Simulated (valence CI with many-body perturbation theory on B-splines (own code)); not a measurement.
Which ion has this spectrum?

A relativistic CI+MBPT calculation for an atom or ion with 73 electrons gives these levels (cm⁻¹):

```csv
J,Parity,E,g
5/2,even,0,1.24
5/2,even,282228,1.33
7/2,even,311928,1.18
3/2,even,316169,1.12
11/2,even,319623,1.10
9/2,even,331280,1.13
5/2,even,340433,1.12
7/2,even,350861,1.06
1/2,even,351320,1.72
3/2,even,398076,0.81
5/2,even,590830,1.35
7/2,even,614941,1.21
11/2,even,619919,1.10
9/2,even,623064,1.15
```

The energies are calculated, and their last digits are not significant.

Which is it?
A. Fl41+
B. Cn39+
C. Mc42+
D. Mt36+

B. Cn39+, ground level (5d3/2^4 5d5/2) J=5/2.

Run time: the calculation behind this took 9 min of wall time on one thread of Intel Xeon at 2.3 GHz. The host was shared with other jobs, which can slow a run.
